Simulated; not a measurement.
Harmonic frequencies (cm⁻¹) at PBE0-D4/def2-TZVP from the program: 61, 76, 98, 129, 156, 190, 293, 441, 480, 595, 631, 673, 827, 839, 1054, 1103, 1414, 1955, 1963, 3121, 3204.

Each molecule was computed in one conformer, which needn't be the lowest.

Which molecule is it?
A. `[F][Al]([SbH2])[CH2]Cl`
B. `C=C(O)CCl`
C. `[SiH3][SiH]1CO1`
D. `N=[C]1[CH2][GeH2]1`

A.

Wall-clock times of runs on species here: PBE0-D4/def2-TZVP vibrational analysis (4 runs), 58 s to 2.9 min each. They ran on 2 to 4 threads of various AMD EPYC and Arm Neoverse processors. Shared hosts; development build.
